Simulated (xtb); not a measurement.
xtb was given this input:
```
$ xtb mol.xyz --gfn 2 --chrg -1 --etemp 3000 --json

# file mol.xyz
9

C      0.68137789     1.87285781     0.01645036
C      0.62598176     0.50903898     0.00361301
C     -0.52715454    -0.34290368    -0.00222848
C     -0.54674012    -1.68664814    -0.01494501
H     -0.39015689     2.28234825     0.02242338
H      1.58137865    -0.03936154    -0.00345242
H     -1.49125159     0.17262809     0.00454190
H      0.36643243    -2.26759445    -0.02223715
H     -1.46719257    -2.26209020    -0.01861500
```

**Question.** What partial charges in atom order does GFN2-xTB (xtb) give?

**Answer.** C1 -0.33, C2 -0.08, C3 -0.04, C4 -0.15, H5 -0.15, H6 -0.09, H7 -0.05, H8 -0.05, H9 -0.07

**Question.** What total energy (a free energy at this electronic temperature) does GFN2-xTB give?

**Answer.** -11.1406 Eh

**Question.** Give the HOMO-LUMO gap at the level GFN2-xTB.

**Answer.** 1.85 eV
